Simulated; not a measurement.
**A family of molecules: the atomisation energy (no zero-point term)**

Gas-phase molecules, one atom swapped for its congeners: C3H5BCl2 `C=CCB(Cl)Cl`; C3H5AlCl2 `C=C[CH2][Al]([Cl])[Cl]`; C3H5Cl2Ga `C=C[CH2][Ga]([Cl])[Cl]`. All are singlets with charge 0.

Shapes, held fixed at every level: PBE0-D4/def2-TZVP. Flexible molecules stand in one conformer, not always the lowest. Programs: an electronic-structure code. Values in eV.

```json
{"level": "HF/def2-TZVPP", "C3H5BCl2": "34.92", "C3H5AlCl2": "33.74", "C3H5Cl2Ga": "32.22"}
{"level": "PBE0-D4/def2-TZVPP", "C3H5BCl2": "46.69", "C3H5AlCl2": "44.90", "C3H5Cl2Ga": "43.29"}
{"level": "r2SCAN0-D4/def2-TZVPP", "C3H5BCl2": "45.89", "C3H5AlCl2": "44.39", "C3H5Cl2Ga": "42.69"}
{"level": "wB97X-V/def2-TZVPP", "C3H5BCl2": "46.11", "C3H5AlCl2": "44.62", "C3H5Cl2Ga": "43.00"}
{"level": "MP2/def2-SVP", "C3H5BCl2": "45.14", "C3H5AlCl2": "43.23", "C3H5Cl2Ga": "41.78"}
{"level": "CCSD(T)/def2-SVP", "C3H5BCl2": "44.30", "C3H5AlCl2": "42.46", "C3H5Cl2Ga": "41.06"}
{"level": "MP2/def2-TZVPP", "C3H5BCl2": "46.04", "C3H5AlCl2": "44.49", "C3H5Cl2Ga": "43.00"}
```

At MP2/def2-TZVPP the atomisation energy falls at every step, from 46.04 to 43.00 eV. Every level shows the same order. Relativity is left out for Ga. Outer-core shells of Ga are correlated in most correlated rows, in sets that cover them unevenly. Spin-orbit coupling, which grows down the group, is left out (summed over each molecule's free atoms 0.09, 0.09, 0.15 eV). Coupled cluster in double- or triple-zeta sets underbinds by a few per cent against its basis-set limit.

Run times: 15 timed runs behind this (inputs of 11 atoms) took 3.7 s to 5.8 min of wall time each (median 11 s), on 2 to 4 threads of Arm Neoverse V1 or Arm Neoverse V2 (where recorded), plus one NVIDIA H100 GPU for one of the runs. Some hosts and some GPUs were shared with other jobs. The program was a development build.
